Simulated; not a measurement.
Values are calculated unless marked as measured or tabulated.
Ra+, 87 electrons, occupied as [Rn] 7s(up 0.5, down 0.5) (fractional occupations, a model configuration).

Code: a radial shooting solver on a logarithmic mesh with Libxc functionals. Model: scalar-relativistic Kohn-Sham, PBE, spin-polarised, spherical densities, point nucleus.

Energy parts (eV):
total: -679580.18
kinetic: 786330.98
electron-nucleus: -1709388.42
Hartree: 255344.80
exchange-correlation: -11867.54

Orbitals (lengths in bohr, moments of r in powers of bohr; <r^-3> diverges for s and p1/2):
1s: occ. 2; eigenvalue (eV) -104249.9; <1/r> 113.8; <r^2> 0.0002957; <r> 0.01455
2s: occ. 2; eigenvalue (eV) -19163.17; <1/r> 26.77; <r^2> 0.004446; <r> 0.06116
2p: occ. 6; eigenvalue (eV) -16138.98; <r^-3> 39440; <1/r> 22.83; <r^2> 0.003896; <r> 0.05640
3s: occ. 2; eigenvalue (eV) -4757.812; <1/r> 9.896; <r^2> 0.02850; <r> 0.1578
3p: occ. 6; eigenvalue (eV) -3908.662; <r^-3> 9402; <1/r> 8.773; <r^2> 0.03012; <r> 0.1611
3d: occ. 10; eigenvalue (eV) -3123.461; <r^-3> 1084; <1/r> 8.180; <r^2> 0.02502; <r> 0.1463
4s: occ. 2; eigenvalue (eV) -1171.640; <1/r> 4.297; <r^2> 0.1333; <r> 0.3438
4p: occ. 6; eigenvalue (eV) -893.9437; <r^-3> 2409; <1/r> 3.815; <r^2> 0.1543; <r> 0.3687
4d: occ. 10; eigenvalue (eV) -598.0433; <r^-3> 250.5; <1/r> 3.443; <r^2> 0.1700; <r> 0.3842
4f: occ. 14; eigenvalue (eV) -278.2387; <r^-3> 54.32; <1/r> 3.086; <r^2> 0.1772; <r> 0.3877
5s: occ. 2; eigenvalue (eV) -248.1815; <1/r> 1.892; <r^2> 0.5980; <r> 0.7314
5p: occ. 6; eigenvalue (eV) -165.3437; <r^-3> 526.8; <1/r> 1.633; <r^2> 0.7652; <r> 0.8255
5d: occ. 10; eigenvalue (eV) -74.9173; <r^-3> 42.30; <1/r> 1.322; <r^2> 1.129; <r> 0.9956
6s: occ. 2; eigenvalue (eV) -40.6461; <1/r> 0.7798; <r^2> 3.127; <r> 1.672
6p: occ. 6; eigenvalue (eV) -22.1964; <r^-3> 75.32; <1/r> 0.6151; <r^2> 4.885; <r> 2.082
7s: occ. 1; eigenvalue (eV) -7.7067; <1/r> 0.2913; <r^2> 20.67; <r> 4.298

The highest occupied level is 7s at -7.707 eV. Summed over all electrons, <r^2> = 79.21 bohr^2, which gives a Langevin (diamagnetic) susceptibility term of -62.7 x 10^-6 cm^3/mol. The density falls to 0.001 e/bohr^3 at r = 4.77 bohr.

Cost: the run behind this needed 0.29 s of wall time on one thread (processor not recorded).
